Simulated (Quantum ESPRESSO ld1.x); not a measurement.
The numbers below are computed, except where a source is named.
Problem. The aim is neutral californium in [Rn] 5f10 7s2. What will ld1.x (Quantum ESPRESSO 7.5) do with this input?

```
 &input
    zed=98.0,
    iswitch=1,
    rel=1,
    lsd=1,
    dft='SLA-VWN',
    config='[Rn] 5f10 7s2',
    verbosity='high',
    isic=1,
    latt=1,
    prefix='ld1',
    max_out_wfc=37,
    file_charge='ld1.rho',
 /
```

Solution. Refused. The program stops in ld1_readin with "isic and latter correction not allowed": the two corrections exclude each other.

Output (excerpt):

```
     Program LD1 v.7.5 starts

 %%%%%%%%%%%%%%%%%%%%%%%%%%%%%%%%%%%%%%%%%%%%%%%%%%%%%%%%%%%%%%%%%%%%%%%%%%%%%%
     Error in routine ld1_readin (1):
     isic and latter correction not allowed
 %%%%%%%%%%%%%%%%%%%%%%%%%%%%%%%%%%%%%%%%%%%%%%%%%%%%%%%%%%%%%%%%%%%%%%%%%%%%%%

     stopping ...
```

Run on one thread of a shared host, so times are rough (Intel(R) Xeon(R) Processor @ 2.60GHz): 0.46 s of CPU time, 0.49 s wall.
